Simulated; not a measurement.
Geometry optimisation, DFT PBEsol, scalar-relativistic, plane waves, PAW.

Input file:

```yaml
accuracy: low
crystal:
  lattice:
    - [6.933382, 0.0, 0.0]
    - [0.0, 6.933382, 0.0]
    - [0.0, 0.0, 6.933382]
  atoms:
    - { symbol: O, position: [0.7553059, 0.974809, 0.9152536] }
    - { symbol: H, position: [0.8044276, 0.9488913, 0.787073] }
    - { symbol: H, position: [0.7673883, 0.8523965, 0.9814665] }
    - { symbol: O, position: [0.0438036, 1.0111747, 0.3481771] }
    - { symbol: H, position: [0.1201897, 0.9846362, 0.2342656] }
    - { symbol: H, position: [-0.0867828, 0.980453, 0.3092114] }
    - { symbol: O, position: [0.0600907, 0.3197339, 0.7890436] }
    - { symbol: H, position: [0.0644847, 0.4470888, 0.7318041] }
    - { symbol: H, position: [0.1595314, 0.3233013, 0.8870934] }
    - { symbol: O, position: [0.7034512, 0.2919317, 0.0991078] }
    - { symbol: H, position: [0.7783606, 0.384787, 0.0264344] }
    - { symbol: H, position: [0.7927644, 0.1869955, 0.1220537] }
    - { symbol: O, position: [0.4641195, 0.2367984, 0.3708948] }
    - { symbol: H, position: [0.4909112, 0.3545235, 0.3006242] }
    - { symbol: H, position: [0.4994596, 0.1353504, 0.2815957] }
    - { symbol: O, position: [0.59599, 0.4880865, 0.6667593] }
    - { symbol: H, position: [0.6243269, 0.4590416, 0.5330867] }
    - { symbol: H, position: [0.5938332, 0.3629469, 0.7288109] }
    - { symbol: O, position: [0.1192863, 0.3982255, 0.3628483] }
    - { symbol: H, position: [0.1259945, 0.5054312, 0.2735349] }
    - { symbol: H, position: [0.1133533, 0.285733, 0.2802337] }
    - { symbol: O, position: [0.3765613, 0.9553517, 0.9826103] }
    - { symbol: H, position: [0.3416343, 0.9848739, 0.8506122] }
    - { symbol: H, position: [0.3372707, 0.8223026, 0.9990154] }
    - { symbol: O, position: [0.6234031, 0.9323172, 0.5007814] }
    - { symbol: C, position: [0.489005, 0.8057671, 0.4386382] }
    - { symbol: O, position: [0.3373417, 0.7725268, 0.5190862] }
    - { symbol: H, position: [0.5722226, 0.9881956, 0.620137] }
    - { symbol: H, position: [0.5385021, 0.7381592, 0.3045631] }
basis:
  ecutwfc: 420.0
kpoints:
  mp_grid: { grid: [1, 1, 1] }
hamiltonian:
  xc: pbesol
scf:
  occupations: { method: fermi_dirac, width: 0.05 }
  lower_state_search: "off"
relax:
  f_tol: 0.3
  max_steps: 15
  adjacent_minimum: "off"
```

Run as:

```bash
$ dft run input.yaml --threads 1 --pin off --max-ram 3072MiB --backend cpu --events-out ev --progress --plain --runs-dir out
```

**Question.** Where does it end, and by what steps?

**Answer.** The run ended unconverged. Limits of this set-up: coarse k mesh, low accuracy level. After 14 steps the energy has fallen by 4.309 eV; H20 moved furthest, 1.94 Å.

```
step  energy less start (eV)  largest force component (eV/Å)  accepted
   0                  0.0000                           1.370       yes
   1                 -0.8508                           1.834       yes
   2                 -1.3010                           2.317       yes
   3                 -1.7391                           1.580       yes
   4                 -2.0972                           1.616       yes
   5                 -2.4301                           1.076       yes
   6                 -2.7476                           1.019       yes
   7                 -3.0463                           0.816       yes
   8                 -3.3021                           0.866       yes
   9                 -3.4877                           0.840       yes
  10                 -3.7042                           0.702       yes
  11                 -3.8347                           1.042       yes
  12                 -4.0096                           0.724       yes
  13                 -4.1744                           0.357       yes
  14                 -4.3091                           0.426       yes
```

```xyz
29
Lattice="6.9334 0.0000 0.0000 0.0000 6.9334 0.0000 0.0000 0.0000 6.9334" Properties=species:S:1:pos:R:3
O 5.452 6.791 5.610
H 6.331 7.265 5.552
H 5.612 5.865 5.873
O 0.274 7.275 1.551
H 0.955 6.741 1.052
H -0.283 6.631 2.020
O 0.382 1.846 5.524
H 0.332 2.200 4.564
H 1.314 1.961 5.778
O 5.164 2.267 0.090
H 6.086 2.306 -0.301
H 4.956 1.317 -0.055
O 4.049 2.371 2.565
H 4.469 2.468 1.666
H 4.130 1.409 2.735
O 3.883 3.724 5.081
H 3.929 3.261 4.210
H 4.346 3.135 5.724
O 0.225 2.616 3.053
H -0.695 2.905 2.869
H 0.353 1.805 2.481
O 2.166 5.917 7.055
H 2.265 6.126 6.080
H 2.253 4.947 7.058
O 4.237 6.500 3.371
C 2.967 6.118 3.405
O 2.235 6.143 4.378
H 4.624 6.650 4.325
H 2.619 5.768 2.385
```

Time of the run: 20 s on 1 thread of AMD EPYC 9B14 (Zen 4), on a shared host, peak memory 0.44 GiB.
